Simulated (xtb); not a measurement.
xtb input (GFN2-xTB):

```bash
xtb mol.xyz --gfn 2 --sp --chrg 1 --uhf 0
```
mol.xyz:
```
2

Ge    -0.00000000    -0.00000000    -0.38851526
F      0.00000000     0.00000000     1.38138759
```

Output:

```
-----------------------------------------------------------
     |                   =====================                   |
     |                           x T B                           |
     |                   =====================                   |
     |                         S. Grimme                         |
     |          Mulliken Center for Theoretical Chemistry        |
     |                    University of Bonn                     |
      -----------------------------------------------------------

   xtb is free software: you can redistribute it and/or modify it under
   the terms of the GNU Lesser General Public License as published by
   the Free Software Foundation, either version 3 of the License, or
   (at your option) any later version.

   xtb is distributed in the hope that it will be useful,
   but WITHOUT ANY WARRANTY; without even the implied warranty of
   MERCHANTABILITY or FITNESS FOR A PARTICULAR PURPOSE.  See the
   GNU Lesser General Public License for more details.

   Cite this work as:
   * C. Bannwarth, E. Caldeweyher, S. Ehlert, A. Hansen, P. Pracht,
     J. Seibert, S. Spicher, S. Grimme, WIREs Comput. Mol. Sci., 2020, 11,
     e01493. DOI: 10.1002/wcms.1493

   for GFN2-xTB:
   * C. Bannwarth, S. Ehlert and S. Grimme., J. Chem. Theory Comput., 2019,
     15, 1652-1671. DOI: 10.1021/acs.jctc.8b01176
   for GFN1-xTB:
   * S. Grimme, C. Bannwarth, P. Shushkov, J. Chem. Theory Comput., 2017,
     13, 1989-2009. DOI: 10.1021/acs.jctc.7b00118
   for GFN0-xTB:
   * P. Pracht, E. Caldeweyher, S. Ehlert, S. Grimme, ChemRxiv, 2019, preprint.
     DOI: 10.26434/chemrxiv.8326202.v1
   for GFN-FF:
   * S. Spicher and S. Grimme, Angew. Chem. Int. Ed., 2020, 59, 15665-15673.
     DOI: 10.1002/anie.202004239

   for ALPB and GBSA implicit solvation:
   * S. Ehlert, M. Stahn, S. Spicher, S. Grimme, J. Chem. Theory Comput.,
     2021, 17, 4250-4261. DOI: 10.1021/acs.jctc.1c00471

   for ddCOSMO and CPCM-X implicit solvation:
   * M. Stahn, S. Ehlert, S. Grimme, J. Phys. Chem. A,
     2023, XX, XXXX-XXXX. DOI: 10.1021/acs.jpca.3c04382

   for DFT-D4:
   * E. Caldeweyher, C. Bannwarth and S. Grimme, J. Chem. Phys., 2017,
     147, 034112. DOI: 10.1063/1.4993215
   * E. Caldeweyher, S. Ehlert, A. Hansen, H. Neugebauer, S. Spicher,
     C. Bannwarth and S. Grimme, J. Chem. Phys., 2019, 150, 154122.
     DOI: 10.1063/1.5090222
   * E. Caldeweyher, J.-M. Mewes, S. Ehlert and S. Grimme, Phys. Chem. Chem. Phys.
     2020, 22, 8499-8512. DOI: 10.1039/D0CP00502A

   for sTDA-xTB:
   * S. Grimme and C. Bannwarth, J. Chem. Phys., 2016, 145, 054103.
     DOI: 10.1063/1.4959605

   in the mass-spec context:
   * V. Asgeirsson, C. Bauer and S. Grimme, Chem. Sci., 2017, 8, 4879.
     DOI: 10.1039/c7sc00601b
   * J. Koopman and S. Grimme, ACS Omega 2019, 4, 12, 15120-15133.
     DOI: 10.1021/acsomega.9b02011

   for metadynamics refer to:
   * S. Grimme, J. Chem. Theory Comput., 2019, 155, 2847-2862
     DOI: 10.1021/acs.jctc.9b00143

   for SPH calculations refer to:
   * S. Spicher and S. Grimme, J. Chem. Theory Comput., 2021, 17, 1701-1714
     DOI: 10.1021/acs.jctc.0c01306

   for ONIOM refer to:
   * C. Plett, A. Katbashev, S. Ehlert, S. Grimme, M. Bursch,
     Phys. Chem. Chem. Phys., 2023, 25, 17860-17868. DOI: 10.1039/D3CP02178E

   for DIPRO refer to:
   * J. Kohn, N. Gildemeister, S. Grimme, D. Fazzi, A. Hansen,
     J. Chem. Phys., 2023, just accepted.

   for PTB refer to:
   * S. Grimme, M. Mueller, A. Hansen, J. Chem. Phys., 2023, 158, 124111.
     DOI: 10.1063/5.0137838

   with help from (in alphabetical order)
   P. Atkinson, C. Bannwarth, F. Bohle, G. Brandenburg, E. Caldeweyher
   M. Checinski, S. Dohm, S. Ehlert, S. Ehrlich, I. Gerasimov, C. Hölzer
   A. Katbashev, J. Kohn, J. Koopman, C. Lavigne, S. Lehtola, F. März, M. Müller,
   F. Musil, H. Neugebauer, J. Pisarek, C. Plett, P. Pracht, F. Pultar,
   J. Seibert, P. Shushkov, S. Spicher, M. Stahn, M. Steiner, T. Strunk,
   J. Stückrath, T. Rose, and J. Unsleber

   ID    Z sym.   atoms
    1   32 Ge     1
    2    9 F      2

           -------------------------------------------------
          |                Calculation Setup                |
           -------------------------------------------------

           -------------------------------------------------
          |                 G F N 2 - x T B                 |
           -------------------------------------------------

        Reference                      10.1021/acs.jctc.8b01176
      * Hamiltonian:
        H0-scaling (s, p, d)           1.850000    2.230000    2.230000
        zeta-weighting                 0.500000
      * Dispersion:
        s8                             2.700000
        a1                             0.520000
        a2                             5.000000
        s9                             5.000000
      * Repulsion:
        kExp                           1.500000    1.000000
        rExp                           1.000000
      * Coulomb:
        alpha                          2.000000
        third order                    shell-resolved
        anisotropic                    true
        a3                             3.000000
        a5                             4.000000
        cn-shift                       1.200000
        cn-exp                         4.000000
        max-rad                        5.000000

          ...................................................
          :                      SETUP                      :
          :.................................................:
          :  # basis functions                  14          :
          :  # atomic orbitals                  13          :
          :  # shells                            5          :
          :  # electrons                        10          :
          :  max. iterations                   250          :
          :  Hamiltonian                  GFN2-xTB          :
          :  restarted?                      false          :
          :  GBSA solvation                  false          :
          :  PC potential                    false          :
          :  electronic temp.          300.0000000     K    :
          :  accuracy                    1.0000000          :
          :  -> integral cutoff          0.2500000E+02      :
          :  -> integral neglect         0.1000000E-07      :
          :  -> SCF convergence          0.1000000E-05 Eh   :
          :  -> wf. convergence          0.1000000E-03 e    :
          :  Broyden damping             0.4000000          :
          :  net charge                          1          :
          :  unpaired electrons                  0          :
          ...................................................

 iter      E             dE          RMSdq      gap      omega  full diag
   1     -4.5747392 -0.457474E+01  0.570E+01    2.13       0.0  T
   2     -5.8323225 -0.125758E+01  0.314E+01    8.33       1.0  T
   3     -6.0915290 -0.259206E+00  0.118E+01    7.96       1.0  T
   4     -5.9737605  0.117768E+00  0.181E+01    8.89       1.0  T
   5     -6.2104244 -0.236664E+00  0.306E+00    4.43       1.0  T
   6     -6.1984350  0.119894E-01  0.561E+00    4.17       1.0  T
   7     -6.2083503 -0.991530E-02  0.357E+00    4.38       1.0  T
   8     -6.2159771 -0.762678E-02  0.173E-01    4.83       1.0  T
   9     -6.2159705  0.655460E-05  0.150E-01    4.87       1.0  T
  10     -6.2159801 -0.958763E-05  0.688E-02    4.85       1.0  T
  11     -6.2159830 -0.290292E-05  0.675E-03    4.85      10.5  T
  12     -6.2159830  0.156304E-08  0.803E-03    4.84       8.8  T
  13     -6.2159830 -0.435422E-08  0.463E-04    4.84     152.6  T
  14     -6.2159830 -0.390132E-09  0.341E-04    4.84     207.5  T

   *** convergence criteria satisfied after 14 iterations ***

         #    Occupation            Energy/Eh            Energy/eV
      -------------------------------------------------------------
         1        2.0000           -1.1713506             -31.8741
         2        2.0000           -1.0739151             -29.2227
         3        2.0000           -0.8368137             -22.7709
         4        2.0000           -0.8368137             -22.7709
         5        2.0000           -0.8307144             -22.6049 (HOMO)
         6                         -0.6526748             -17.7602 (LUMO)
         7                         -0.6526748             -17.7602
         8                         -0.5581410             -15.1878
         9                         -0.4945278             -13.4568
        10                         -0.4945278             -13.4568
       ...                                ...                  ...
        13                          0.0938248               2.5531
      -------------------------------------------------------------
                  HL-Gap            0.1780395 Eh            4.8447 eV
             Fermi-level           -0.7416946 Eh          -20.1825 eV

 SCC (total)                   0 d,  0 h,  0 min,  0.003 sec
 SCC setup                      ...        0 min,  0.000 sec (  6.132%)
 Dispersion                     ...        0 min,  0.000 sec (  1.379%)
 classical contributions        ...        0 min,  0.000 sec (  0.752%)
 integral evaluation            ...        0 min,  0.000 sec ( 11.367%)
 iterations                     ...        0 min,  0.002 sec ( 65.353%)
 molecular gradient             ...        0 min,  0.000 sec ( 11.172%)
 printout                       ...        0 min,  0.000 sec (  3.346%)

         :::::::::::::::::::::::::::::::::::::::::::::::::::::
         ::                     SUMMARY                     ::
         :::::::::::::::::::::::::::::::::::::::::::::::::::::
         :: total energy              -6.213605396392 Eh    ::
         :: gradient norm              0.028170509083 Eh/a0 ::
         :: HOMO-LUMO gap              4.844702090466 eV    ::
         ::.................................................::
         :: SCC energy                -6.215983027233 Eh    ::
         :: -> isotropic ES            0.126335157996 Eh    ::
         :: -> anisotropic ES         -0.000706127282 Eh    ::
         :: -> anisotropic XC         -0.000200464696 Eh    ::
         :: -> dispersion             -0.000332434737 Eh    ::
         :: repulsion energy           0.002377630841 Eh    ::
         :: add. restraining           0.000000000000 Eh    ::
         :: total charge               1.000000000000 e     ::
         :::::::::::::::::::::::::::::::::::::::::::::::::::::

           -------------------------------------------------
          |                Property Printout                |
           -------------------------------------------------

    * Orbital Energies and Occupations

         #    Occupation            Energy/Eh            Energy/eV
      -------------------------------------------------------------
         1        2.0000           -1.1713506             -31.8741
         2        2.0000           -1.0739151             -29.2227
         3        2.0000           -0.8368137             -22.7709
         4        2.0000           -0.8368137             -22.7709
         5        2.0000           -0.8307144             -22.6049 (HOMO)
         6                         -0.6526748             -17.7602 (LUMO)
         7                         -0.6526748             -17.7602
         8                         -0.5581410             -15.1878
         9                         -0.4945278             -13.4568
        10                         -0.4945278             -13.4568
        11                         -0.4347663             -11.8306
        12                         -0.4347663             -11.8306
        13                          0.0938248               2.5531
      -------------------------------------------------------------
Note: The following floating-point exceptions are signalling: IEEE_DENORMAL
normal termination of xtb
                  HL-Gap            0.1780395 Eh            4.8447 eV
             Fermi-level           -0.7416946 Eh          -20.1825 eV

     #   Z          covCN         q      C6AA      α(0)
     1  32 Ge       0.714     0.951   261.100    34.591
     2   9 F        0.714     0.049     8.968     3.536

 Mol. C6AA /au·bohr⁶  :        353.559917
 Mol. C8AA /au·bohr⁸  :      27515.960585
 Mol. α(0) /au        :         38.127720

Wiberg/Mayer (AO) data.
largest (>0.10) Wiberg bond orders for each atom

 ---------------------------------------------------------------------------
     #   Z sym  total        # sym  WBO       # sym  WBO       # sym  WBO
 ---------------------------------------------------------------------------
     1  32 Ge   1.770 --     2 F    1.770
     2   9 F    1.770 --     1 Ge   1.770
 ---------------------------------------------------------------------------

Topologies differ in total number of bonds
Writing topology from bond orders to xtbtopo.mol

molecular dipole:
                 x           y           z       tot (Debye)
 q only:        0.000       0.000      -0.571
   full:       -0.000      -0.000      -1.452       3.691
molecular quadrupole (traceless):
                xx          xy          yy          xz          yz          zz
 q only:       -0.422       0.000      -0.422       0.000       0.000       0.845
  q+dip:       -0.966       0.000      -0.966       0.000      -0.000       1.932
   full:        1.064      -0.000       1.064      -0.000      -0.000      -2.129

           -------------------------------------------------
          | TOTAL ENERGY               -6.213605396392 Eh   |
          | GRADIENT NORM               0.028170509083 Eh/α |
          | HOMO-LUMO GAP               4.844702090466 eV   |
           -------------------------------------------------

------------------------------------------------------------------------
------------------------------------------------------------------------
 total:
 SCF:
```
